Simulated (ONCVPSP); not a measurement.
# Np (Z = 93): variants of one ONCV potential

Base potential:

Np (Z = 93), optimised norm-conserving Vanderbilt (ONCV), made with ONCVPSP 4.0.1 (PBEsol, scalar-relativistic). Core [Xe] 4f14 5d10, reference 5f4 6s2 6p6 6d1 7s1 (charge +1). Waves: 6s+7s: rc 2.30 bohr, ncon 3, nbas 6, qcut 5.4 1/bohr, 2 projectors; 6p: rc 2.00 bohr, ncon 5, nbas 9, qcut 3.8 1/bohr, 2 projectors, debl 3.4 Ha; 6d: rc 3.90 bohr, ncon 5, nbas 9, qcut 3.3 1/bohr, 2 projectors, debl 1 Ha; 5f: rc 1.30 bohr, ncon 4, nbas 7, qcut 8.5 1/bohr, 2 projectors, debl 1.4 Ha. Local part: polynomial inside 1.10 bohr (lpopt 5, dvloc0 1 Ha). Core correction: Teter function, fcfact 3.25, rcfact 1.5.

All-electron outer shells of the reference configuration (PBEsol, scalar-relativistic, ld1.x):

```json
{"shell": "5d", "level (eV)": "-110.78", "outermost node (bohr)": "0.42", "outermost maximum (bohr)": "0.78"}
{"shell": "6s", "level (eV)": "-56.21", "outermost node (bohr)": "0.76", "outermost maximum (bohr)": "1.32"}
{"shell": "6p", "level (eV)": "-30.20", "outermost node (bohr)": "0.87", "outermost maximum (bohr)": "1.58"}
{"shell": "5f", "level (eV)": "-10.45", "outermost node (bohr)": "0.43", "outermost maximum (bohr)": "1.02"}
{"shell": "7s", "level (eV)": "-9.48", "outermost node (bohr)": "1.70", "outermost maximum (bohr)": "3.25"}
{"shell": "6d", "level (eV)": "-7.93", "outermost node (bohr)": "1.05", "outermost maximum (bohr)": "2.29"}
```

Cutoffs, loose and tight: the cutoffs (Ha) at which the residual kinetic energy of the hardest occupied pseudo-wave falls to 1 and 0.1 mHa per electron. They do not see the model core or the augmentation charge, which bear on the density cutoff. Test errors are all-electron minus pseudo excitation energies from the reference, over the configurations 5f4 6s2 6p6 6d1 7s2; 5f4 6s2 6p6 6d1 7s0; 5f4 6s2 6p6 6d0 7s0; 5f4 6s2 6p6 6d1 7s0 7p1. A dash means not determined; rows that change the core or the reference have their own tests.

A true bound ghost makes a file unfit for plane-wave use even where its test errors are small: the radial tests pick states by their node count and pass the ghost by.

```csv
change,outcome,"cutoff, loose","cutoff, tight",bound ghosts,GHOST(+) flags above zero,largest test error (meV)
base,generated,107 Ha,124 Ha,"s, d, p",none,-13
"core correction Teter function, fcfact 3.25, rcfact 0.98",generated,107 Ha,124 Ha,"s, d, p",none,-13
"core correction Teter function, fcfact 3.25, rcfact 1.18",generated,107 Ha,124 Ha,"s, d, p",none,-13
"core correction Teter function, fcfact 3.25, rcfact 1.36",generated,107 Ha,124 Ha,"s, d, p",none,-13
"core correction Teter function, fcfact 3.25, rcfact 1.52",generated,107 Ha,124 Ha,"s, d, p",none,-14
"core correction Teter function, fcfact 3.25, rcfact 1.72",generated,107 Ha,124 Ha,"s, d, p",none,-38
"core correction Teter function, fcfact 3.25, rcfact 1.8",generated,107 Ha,124 Ha,"s, d, p",none,-73
"core correction Teter function, fcfact 3.25, rcfact 2.04",generated,107 Ha,124 Ha,"s, d, p",none,-266
```

Reading the sweep of the rcfact (base included, trends over the rows without a ghost): Bound ghosts are found at 0.98, 1.18, 1.36, 1.5, 1.52, 1.72, 1.8, 2.04. Every judged row has one, so this setting neither creates nor removes them.

Timing: 8 timed runs behind this took 5.9 to 7.3 s of wall time each (median 6.9 s), on one thread (processor not recorded).
